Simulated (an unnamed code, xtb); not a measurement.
## Two isomers of C4H8Be

Structure a is `[BeH]/[C](C)=C\C`, a singlet and structure b is `[BeH]/[CH]=C/CC`, a singlet. Both are isolated molecules in the gas phase, relaxed with B3LYP/6-31G*; the shapes shown needn't be the lowest conformers.

a (Å):

```xyz
13

C     0.1796   -0.1654   -0.2208
C    -1.1109   -0.5120   -0.9462
C     1.2816    0.1171   -0.9479
C     2.6411    0.4803   -0.4122
Be    0.3047   -0.1158    1.4463
H     0.4037   -0.0768    2.7742
H    -1.4747   -1.5116   -0.6713
H    -0.9912   -0.4937   -2.0382
H    -1.9193    0.1873   -0.6916
H     1.2264    0.0913   -2.0433
H     2.9568    1.4703   -0.7693
H     3.4051   -0.2323   -0.7523
H     2.6732    0.4997    0.6857
```

b (Å):

```json
{"atom": "C", "x (Å)": "0.9732", "y (Å)": "0.6296", "z (Å)": "-0.7263"}
{"atom": "C", "x (Å)": "0.8037", "y (Å)": "-0.4725", "z (Å)": "0.0354"}
{"atom": "C", "x (Å)": "2.2182", "y (Å)": "1.4726", "z (Å)": "-0.8238"}
{"atom": "C", "x (Å)": "1.9783", "y (Å)": "2.9347", "z (Å)": "-0.4067"}
{"atom": "Be", "x (Å)": "-0.6286", "y (Å)": "-1.3145", "z (Å)": "0.0671"}
{"atom": "H", "x (Å)": "-1.7905", "y (Å)": "-1.9652", "z (Å)": "0.0691"}
{"atom": "H", "x (Å)": "0.1449", "y (Å)": "0.9926", "z (Å)": "-1.3445"}
{"atom": "H", "x (Å)": "1.6827", "y (Å)": "-0.7617", "z (Å)": "0.6239"}
{"atom": "H", "x (Å)": "2.5798", "y (Å)": "1.4593", "z (Å)": "-1.8636"}
{"atom": "H", "x (Å)": "3.0102", "y (Å)": "1.0296", "z (Å)": "-0.2070"}
{"atom": "H", "x (Å)": "2.8911", "y (Å)": "3.5298", "z (Å)": "-0.5228"}
{"atom": "H", "x (Å)": "1.6615", "y (Å)": "2.9966", "z (Å)": "0.6403"}
{"atom": "H", "x (Å)": "1.1964", "y (Å)": "3.3985", "z (Å)": "-1.0201"}
```

Energies in hartree; the thermal terms are from B3LYP/6-31G* harmonic frequencies (ideal gas, rigid rotor, one conformer each, 200 K, 1 atm) and include the zero-point energy:

|  | a | b |
| --- | --- | --- |
| E, CCSD(T)/def2-SVP | −171.273694 | −171.273825 |
| E, MP2/def2-SVP | −171.195551 | −171.195488 |
| E, MP2/def2-TZVPP | −171.542190 | −171.542115 |
| zero-point energy | 0.106352 | 0.107004 |
| H(200 K) − E | 0.110628 | 0.111281 |
| G(200 K) − E | 0.088444 | 0.088909 |

Problem. Correct the CCSD(T) difference for the basis set by the MP2 change, then work out ΔE, ΔE₀, ΔH and ΔG for a → b in kJ/mol (1 Eh = 2625.50 kJ/mol) and the equilibrium ratio [b]/[a].

Solution. 1. Differences b − a: CCSD(T) −0.000131, MP2 in the small set +0.000063, MP2 in the large set +0.000075 Eh.
2. ΔE = −0.000131 + (+0.000075 − (+0.000063)) = −0.000119 Eh = −0.31 kJ/mol.
3. ΔE₀ = ΔE + ΔZPE = −0.000119 + (+0.000652) Eh = +1.40 kJ/mol.
4. ΔH = ΔE + (+0.000653) Eh = +1.40 kJ/mol.
5. ΔG = ΔE + (+0.000465) Eh = +0.91 kJ/mol, so ΔS = (ΔH − ΔG)/T = +2.5 J/(mol K).
6. kT = 0.6334 mEh, so K = [b]/[a] = exp(−ΔG/kT) = exp(−0.55) ≈ 0.58.

The two are too close for this level to say which is favoured. An error of 4 kJ/mol in ΔG would change K by a factor of 11. Mirror images and further conformers aren't counted.

As drawn, both hold the same kinds of bond in the same numbers. Structure a has 2 methyl groups, b 1.

Other levels gave ΔE = +18.4 (GFN2-xTB); −0.7 (HF/STO-3G, GFN2-xTB geometries); 0.0 (r2SCAN-D4/def2-SVP, GFN2-xTB geometries); +3.0 (B3LYP/6-31G*); −4.3 (HF/def2-SVP); +0.2 (MP2/def2-SVP); −0.3 (CCSD(T)/def2-SVP) kJ/mol. The correlated steps freeze 4 core orbitals; the last core shell of Be is correlated, in a basis made for valence electrons. Programs: unnamed code, xtb 6.7.1.

Wall-clock times with 13 atoms in the input: unnamed code (12 runs), 0.12 s to 1.8 min each. They ran on 2 threads of Arm Neoverse V2. The times give a sense of scale. The hosts were shared, and the unnamed code was a development build.
